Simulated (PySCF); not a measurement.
# Gas-phase XPS of `C[Si+](C)C`, computed

Compound: C₃H₉Si (charge +1).
Atom-mapped SMILES: `[CH3:1][Si+:2]([CH3:3])[CH3:4]`

Structure used (GFN2-xTB), in Å, numbered top down from 1:
```
atom  x, y, z in Å
C1    -0.5085    1.8169   -0.0052
Si2    0.0065    0.0097   -0.0173
C3     1.8204   -0.4773    0.0535
C4    -1.3100   -1.3313   -0.0626
H5    -0.7860    2.1360    0.9996
H6     0.2918    2.4765   -0.3415
H7    -1.3748    1.9927   -0.6438
H8     2.1003   -0.8002    1.0565
H9     2.4792    0.3489   -0.2148
H10    2.0406   -1.3078   -0.6180
H11   -2.3088   -0.9283    0.1080
H12   -1.3253   -1.8405   -1.0263
H13   -1.1299   -2.0950    0.6942
```

Computed, not measured: PySCF, delta-SCF UKS SCAN, pcX-2 on the ionised atom, pcseg-1 elsewhere, spin-free X2C. Each binding energy is the total energy of the core-ionised species, with the hole localised on one atom, minus that of the ground state; both are solved self-consistently, so orbital relaxation is included.

Question: Give the core binding energies atom by atom.

Answer: 
```json
{"atom(s)": "C1/C3/C4", "environment": "Si-methyl carbon", "level": "C 1s", "binding energy (eV)": "295.64", "count": "3"}
{"atom(s)": "Si2", "environment": "silicon bonded to 3 C", "level": "Si 1s", "binding energy (eV)": "1853.87", "count": "1"}
```

Question: Express the binding energy of Si 1s of Si2 in atomic units and per mole.

Answer: 1853.87 eV = 68.1285 Eh = 178871 kJ/mol.

Question: Which photon energy gives electrons from Si 1s of Si2 a kinetic energy of 200 eV, and what is their de Broglie wavelength?

Answer: hν = 1853.87 + 200 = 2053.87 eV, recoil neglected; λ = 12.264 Å/√(E/eV) = 0.87 Å.

One atom of each set of topologically equivalent atoms was ionised and stands for the set; in this conformer not all members are related by symmetry, and their own values weren't computed. Not every level is listed. The species carries charge +1, so core ionisation leaves charge +2. Geometry: GFN2-xTB; no solvent, vibrations or thermal averaging.

Run time: the PySCF run behind this (13 atoms in its input) took 14 s of wall time on one thread (processor not recorded).
